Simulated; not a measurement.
Am89+, configuration [He] 2s2 2p2. All-electron calculation, Dirac Kohn-Sham, PBE, spin-unpolarised, spherical densities, finite nucleus; open shells fill j = l - 1/2 first; Fermi nuclear charge, rms radius 5.9048 fm. Program: a radial shooting solver on a logarithmic mesh with Libxc functionals.

Radial electron density D(r) = 4 pi r^2 rho(r):

```
   r/bohr * D(r) (the largest magnitude, 141, reaches the edge; | marks zero)
 0.001475 |               *
 0.001773 |                   *
 0.002131 |                        *
 0.002582 |                             *
 0.003104 |                                  *
 0.003731 |                                        *
 0.004485 |                                             *
  0.00539 |                                                  *
 0.006531 |                                                     *
 0.007851 |                                                      *
 0.009437 |                                                    *
  0.01134 |                                                 *
  0.01374 |                                           *
  0.01652 |                                    *
  0.01986 |                               *
  0.02387 |                             *
  0.02892 |                             *
  0.03477 |                              *
  0.04179 |                             *
  0.05023 |                         *
  0.06086 |                  *
  0.07316 |          *
  0.08794 |    *
   0.1057 | *
   0.1281 *
    0.154 *
   0.1851 *
```

D(r) has 2 maxima, at r = 0.00773, 0.0371 bohr, and minima at 0.0263 bohr, inside which lie 2.57 electrons.

The calculation behind this needed 0.03 s on one thread (processor not recorded).
